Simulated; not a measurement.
Reactions of BrClF2Si (`F[Si](F)(Cl)Br`).

Gas-phase electronic energies from the program, PBE0-D4/def2-TZVP geometries. CBS: MP2 limit from def2 TZ/QZ plus the TZ coupled-cluster correction, frozen cores. This one scheme is used for every species. DFT in def2-TZVPP. B3LYP here is the variant with VWN-RPA as its local correlation; programs differ in this. For Br, Ge outer-core shells are correlated without core-valence functions, which leaves a few kJ/mol of doubt a bond. Scalar relativity is left out up to krypton. Each species was taken in one conformer, which may not be the lowest.

```json
{"reaction": "`F[Si](F)(Cl)Br` + `C[NH][AlH][F]` → `F[Si](F)(F)Br` + `C[NH][AlH][Cl]`", "MP2/CBS(def2) (kJ/mol)": "-31", "PBE-D4 (kJ/mol)": "-27", "B3LYP-D4 (kJ/mol)": "-31"}
{"reaction": "`F[Si](F)(Cl)Br` + `[NH2][GeH2][Cl]` → `F[Si](F)(Cl)[NH][GeH2][Cl]` + HBr", "MP2/CBS(def2) (kJ/mol)": "10", "PBE-D4 (kJ/mol)": "14", "B3LYP-D4 (kJ/mol)": "3"}
{"reaction": "`F[Si](F)(Cl)Br` + `C[SiH2][SiH](O)O` → `O[Si](F)(Cl)Br` + `C[SiH2][SiH](O)F`", "MP2/CBS(def2) (kJ/mol)": "-15", "PBE-D4 (kJ/mol)": "-15", "B3LYP-D4 (kJ/mol)": "-16"}
{"reaction": "`F[Si](F)(Cl)Br` + SiH₄ → `F[Si](F)([SiH3])Br` + HCl", "MP2/CBS(def2) (kJ/mol)": "106", "PBE-D4 (kJ/mol)": "81", "B3LYP-D4 (kJ/mol)": "92"}
{"reaction": "`F[Si](F)(Cl)Br` + `BO` → `OB[Si](F)(F)Cl` + HBr", "MP2/CBS(def2) (kJ/mol)": "119", "PBE-D4 (kJ/mol)": "93", "B3LYP-D4 (kJ/mol)": "100"}
{"reaction": "`F[Si](F)(Cl)Br` + `Cl[SiH2][S][GeH2][Cl]` → `F[Si](F)(Cl)S[SiH2]Cl` + `[Cl][GeH2][Br]`", "MP2/CBS(def2) (kJ/mol)": "7", "PBE-D4 (kJ/mol)": "-1", "B3LYP-D4 (kJ/mol)": "-2"}
```

**Question.** Give the CCSD(T)/CBS values in the same order. (Best estimate.)

**Answer.** Computed: -35, 5, -15, 97, 107, 5 kJ/mol.

Largest T1 diagnostic: 0.014, for `BO`.

Wall times of runs on species here (2 to 13 atoms): PBE-D4/def2-TZVPP single point (18 runs), 0.25 to 14 s each on 2 to 4 threads, plus one NVIDIA H100 GPU for 4 of the runs; PBE0-D4/def2-TZVP vibrational analysis (14 runs), 1.5 s to 4.6 min each on 2 to 4 threads. They ran on various AMD EPYC, Arm Neoverse and Intel Xeon processors (where recorded). Some hosts and some GPUs were shared with other jobs. The program was a development build.
